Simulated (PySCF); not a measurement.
Record of a relaxation.

Species: C₃H₈N₂Si.
Atom-mapped SMILES: `[H]/[N:6]=[CH:5]\[SiH2:4]/[CH:3]=[N:2]/[CH3:1]` (hydrogens: H7, H8, H9 on C1; H10 on C3; H11, H12 on Si4; H13 on C5; H14 on N6)

Method: PySCF, PBE0-D3(BJ)/def2-SVP geometry optimisation, gas phase; density fitting, grid level 1; the optimiser is geomeTRIC in internal coordinates, started from a GFN2-xTB structure with every atom displaced at random (about 0.01 Å). The frame can shift and turn from step to step; on so coarse a grid that alone can change the energy by a few meV, and forces under 0.02 eV/Å are noise.

Step 0: E = -14079.5711 eV, largest atomic force 2.027 eV/Å
```
atom  x, y, z in Å  |  force x, y, z in eV/Å
C1     -2.761    0.058    0.199   -0.633   1.894  -0.348
N2     -1.470   -0.221   -0.270    0.122  -1.210  -0.285
C3     -0.592    0.667   -0.309    1.745   0.434  -0.353
Si4     1.198    0.219   -0.887   -1.276   0.034   1.063
C5      2.219   -0.026    0.684    0.101   0.433  -0.468
N6      3.253    0.602    1.055    0.371  -0.239   1.012
H7     -3.475   -0.169   -0.600   -0.276  -0.135  -0.032
H8     -2.984   -0.561    1.039   -0.372  -0.844   0.931
H9     -2.918    1.139    0.510    0.111  -0.652  -0.194
H10    -0.788    1.701    0.036   -0.159   0.293   0.085
H11     1.715    1.339   -1.637    0.531   0.716  -0.573
H12     1.169   -1.030   -1.632   -0.021  -0.548  -0.465
H13     1.871   -0.786    1.379   -0.281  -0.597   0.350
H14     3.557    1.331    0.427    0.036   0.420  -0.723
```

Step 1: E = -14079.7428 eV, largest atomic force 0.330 eV/Å
```
atom  x, y, z in Å  |  force x, y, z in eV/Å
C1     -2.746    0.221    0.132    0.064  -0.265   0.185
N2     -1.435   -0.108   -0.355    0.033   0.000  -0.035
C3     -0.549    0.801   -0.410    0.016   0.029   0.013
Si4     1.207    0.376   -0.985   -0.054   0.084  -0.128
C5      2.293    0.117    0.553   -0.145  -0.143   0.101
N6      3.337    0.751    0.904    0.133   0.144  -0.116
H7     -3.494   -0.026   -0.638   -0.005   0.005  -0.032
H8     -2.981   -0.425    1.003    0.055   0.139  -0.180
H9     -2.859    1.279    0.428   -0.041   0.131   0.030
H10    -0.781    1.841   -0.078    0.013  -0.011  -0.015
H11     1.804    1.514   -1.768   -0.056  -0.066   0.078
H12     1.164   -0.862   -1.817    0.004   0.006   0.031
H13     1.947   -0.679    1.247    0.056   0.047  -0.022
H14     3.586    1.468    0.206   -0.074  -0.098   0.089
```

Step 2: E = -14079.7439 eV, largest atomic force 0.182 eV/Å
```
atom  x, y, z in Å  |  force x, y, z in eV/Å
C1     -2.729    0.215    0.127   -0.019  -0.035   0.041
N2     -1.414   -0.090   -0.359   -0.109   0.054   0.056
C3     -0.542    0.832   -0.400    0.127  -0.033  -0.079
Si4     1.199    0.377   -0.971   -0.057  -0.028  -0.014
C5      2.279    0.098    0.570   -0.082   0.068  -0.148
N6      3.328    0.751    0.871    0.062   0.002   0.111
H7     -3.468   -0.035   -0.652   -0.010   0.010  -0.002
H8     -2.957   -0.440    0.985    0.003   0.021  -0.017
H9     -2.864    1.272    0.433   -0.003  -0.015  -0.011
H10    -0.773    1.872   -0.065   -0.047  -0.040   0.004
H11     1.812    1.505   -1.744    0.041  -0.005   0.037
H12     1.139   -0.860   -1.801   -0.016   0.007  -0.003
H13     1.950   -0.690    1.278    0.090   0.030   0.003
H14     3.531    1.459    0.152    0.019  -0.035   0.022
```

Step 3: E = -14079.7481 eV, largest atomic force 0.042 eV/Å
```
atom  x, y, z in Å  |  force x, y, z in eV/Å
C1     -2.738    0.219    0.134    0.001   0.031  -0.028
N2     -1.427   -0.099   -0.357   -0.023  -0.002   0.021
C3     -0.546    0.814   -0.409    0.007   0.016  -0.006
Si4     1.198    0.374   -0.980    0.007  -0.014   0.001
C5      2.287    0.107    0.559   -0.014  -0.016   0.002
N6      3.336    0.751    0.884   -0.009  -0.005   0.001
H7     -3.482   -0.029   -0.640   -0.004   0.007   0.005
H8     -2.966   -0.427    0.995   -0.006  -0.018   0.028
H9     -2.864    1.280    0.433    0.008  -0.032  -0.013
H10    -0.779    1.853   -0.076   -0.004   0.006   0.002
H11     1.805    1.508   -1.747    0.017   0.017   0.000
H12     1.148   -0.862   -1.811   -0.001  -0.006   0.002
H13     1.966   -0.688    1.260    0.003  -0.012   0.004
H14     3.552    1.466    0.178    0.018   0.028  -0.020
```

Step 4: E = -14079.7483 eV, largest atomic force 0.024 eV/Å
```
atom  x, y, z in Å  |  force x, y, z in eV/Å
C1     -2.742    0.221    0.134    0.014  -0.002   0.001
N2     -1.430   -0.100   -0.352    0.009  -0.007  -0.013
C3     -0.547    0.811   -0.405   -0.018   0.009   0.007
Si4     1.199    0.373   -0.978   -0.014  -0.018   0.007
C5      2.291    0.103    0.557    0.004   0.012  -0.017
N6      3.338    0.753    0.876   -0.002  -0.011   0.009
H7     -3.485   -0.029   -0.640    0.003   0.000   0.001
H8     -2.973   -0.422    0.999    0.000  -0.002   0.004
H9     -2.866    1.282    0.428   -0.002   0.006   0.003
H10    -0.780    1.850   -0.072    0.003   0.008  -0.008
H11     1.807    1.509   -1.741    0.002   0.003   0.006
H12     1.149   -0.862   -1.811   -0.004  -0.001  -0.001
H13     1.977   -0.695    1.259    0.012   0.003   0.002
H14     3.550    1.470    0.170   -0.006   0.000  -0.001
```

**Question.** Summarise the path.

**Answer.** The energy falls by 4.09 kcal/mol from step 0 to step 4; nine tenths of that is first reached at step 1. It falls at every step. The largest force goes from 2.027 to 0.024 eV/Å. Among the bonds Si4–H11 changes most, from 1.444 to 1.498 Å; the atoms move by 0.053 Å rms after alignment.

The cost below is that of the whole optimisation. The run took 24 s on Arm Neoverse V2, one thread, no GPU, on a shared host, and the process peaked at 0.52 GiB of memory.
